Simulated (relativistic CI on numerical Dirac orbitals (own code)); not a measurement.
# Radial parameters of Pa¹⁸⁺

Computed by Dirac-Coulomb-Breit CI, KLI orbitals optimised for each configuration, model QED, unscaled Slater integrals (own radial code, finite nucleus).

Slater integrals F^k, G^k are unscaled and averaged over j, outside the closed core [Kr] 4d10 4f14; ζ comes from projecting the Hamiltonian with its Breit term on Σ l·s of the shell.

- 5s²5p⁶5d⁵: F^2(5d,5d) = 128330, F^4(5d,5d) = 88465, ζ(5d) = 29053 cm⁻¹; <r>(5d) = 0.8204, <r^2>(5d) = 0.7556 (bohr units).
- 5s²5p⁶5d⁴5f: F^2(5d,5d) = 128440, F^4(5d,5d) = 88534, ζ(5d) = 29271, F^2(5d,5f) = 114270, F^4(5d,5f) = 77216, G^1(5d,5f) = 140740, G^3(5d,5f) = 89504, G^5(5d,5f) = 65019, ζ(5f) = 3680 cm⁻¹; <r>(5d) = 0.8192, <r^2>(5d) = 0.7538, <r>(5f) = 0.9541, <r^2>(5f) = 1.031 (bohr units).
- 5s²5p⁵5d⁶: ζ(5p) = 296590, F^2(5d,5d) = 128460, F^4(5d,5d) = 88551, F^2(5p,5d) = 133610, G^1(5p,5d) = 165460, G^3(5p,5d) = 105460, ζ(5d) = 29256 cm⁻¹; <r>(5p) = 0.7289, <r^2>(5p) = 0.5946, <r>(5d) = 0.8193, <r^2>(5d) = 0.7538 (bohr units).

**Question.** Give the Racah parameters of the d shell in 5s²5p⁶5d⁵.

**Answer.** B = F²/49 − 5F⁴/441 = 1616 cm⁻¹ and C = 35F⁴/441 = 7021 cm⁻¹.

Averages of the first 10 configurations, taken without configuration mixing, which lowers the lowest level and can move excited configurations by several eV; other configurations of the list can lie among them:

| Configuration | Parity | States | Average energy above the lowest level (eV) |
| --- | --- | --- | --- |
| 5s²5p⁶5d⁵ | even | 252 | 20.2 |
| 5s²5p⁶5d⁴5f | odd | 2940 | 138.4 |
| 5s²5p⁵5d⁶ | odd | 1260 | 144.0 |
| 5s²5p⁶5d⁴6s | even | 420 | 118.2 |
| 5s5p⁶5d⁶ | even | 420 | 248.4 |
| 5s²5p⁶5d⁴6p | odd | 1260 | 157.2 |
| 5s²5p⁶5d³5f6s | odd | 3360 | 238.0 |
| 5s²5p⁶5d³6s6p | odd | 1440 | 256.9 |
| 5s²5p⁶5d⁴7s | even | 420 | 242.4 |
| 5s²5p⁶5d³6s² | even | 120 | 219.7 |

The calculation behind this took 1.3 s of wall time on one thread of Intel Xeon 6975P-C (Granite Rapids). The host was shared, so the time is rough.
